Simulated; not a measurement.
Hs0.5-, 108.5 electrons, occupied as [Rn] 5f14 6d7 7s1.5 (fractional occupations, a model configuration). Method: Dirac Kohn-Sham, BLYP, spin-unpolarised, spherical densities, point nucleus; open shells are shared between the two j in proportion to 2j + 1; computed with a radial shooting solver on a logarithmic mesh with Libxc functionals.

Normalised radial functions P(r) = r R(r) (large component), r in bohr:

```
   r/bohr * 6p1/2 (the largest magnitude, 1.14, reaches the edge; | marks zero)
 0.001028                             |*
 0.001404                             |*
 0.001918                             |*
 0.002642                             | *
 0.003609                             | *
 0.004971                             |  *
 0.006791                             |   *
 0.009352                             |    *
  0.01278                             |    *
  0.01745                             |     *
  0.02404                             |    *
  0.03284                             | *
  0.04522                           * |
  0.06178                      *      |
  0.08508                      *      |
   0.1162                             *
   0.1588                             |        *
   0.2187                             |       *
   0.2987                        *    |
   0.4114              *              |
    0.562                          *  |
    0.774                             |                   *
    1.057                             |                          *
    1.445                             |                 *
    1.989                             |      *
    2.718                             | *
    3.743                             *
    5.113                             *
    7.041                             *
    9.619                             *
```

6p1/2: eigenvalue -66.615 eV, 4 radial nodes at r = 0.0386, 0.117, 0.269, 0.584 bohr, <r> = 1.11 bohr, 90 % of the charge inside 1.59 bohr.

Run time: the run behind this took 0.35 s of wall time on one thread (processor not recorded).
